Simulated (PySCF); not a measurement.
Ra⁵⁰⁺ (radium, charge +50) across methods

[Kr] 4d2, high-spin 3F determinant. Computed with PySCF 2.14 in an even-tempered Gaussian basis (18 s from 6.6 bohr⁻², ratio 2.5; 14 p from 8.6 bohr⁻², ratio 2.5; 8 d from 8.6 bohr⁻², ratio 2.5; 4 f from 35 bohr⁻², ratio 2.7; 3 g from 53 bohr⁻², ratio 2.7), with scalar relativity by spin-free X2C-1e.

| method | E (hartree) | mean ε 4p α (eV) | mean ε 4p β (eV) | mean ε 4d α (eV) | Σ⟨r²⟩ (bohr²) | ⟨S²⟩ |
| --- | --- | --- | --- | --- | --- | --- |
| LDA | -23157.19 | -3053.3 | -3046.5 | -2747.2 | 1.714 | 2.000 |
| UHF | -23168.24136 | -3097.9 | -3080.3 | -2782.4 | 1.715 | 2.000 |
| PBE0 | -23171.94 | -3065.4 | -3055.6 | -2757.2 | 1.714 | 2.000 |
| r2SCAN | -23172.10 | -3058.4 | -3049.4 | -2749.9 | 1.715 | 2.000 |

(1) Estimate the same row for PBE.

Spin-orbit coupling is strong in this species (close to jj coupling), so the high-spin LS determinant is a model state, not a physical level.

## Answers

(1) E (hartree) = -23172.44; mean ε 4p α (eV) = -3053.9; mean ε 4p β (eV) = -3046.6; mean ε 4d α (eV) = -2748.2; Σ⟨r²⟩ (bohr²) = 1.713; ⟨S²⟩ = 2.000.
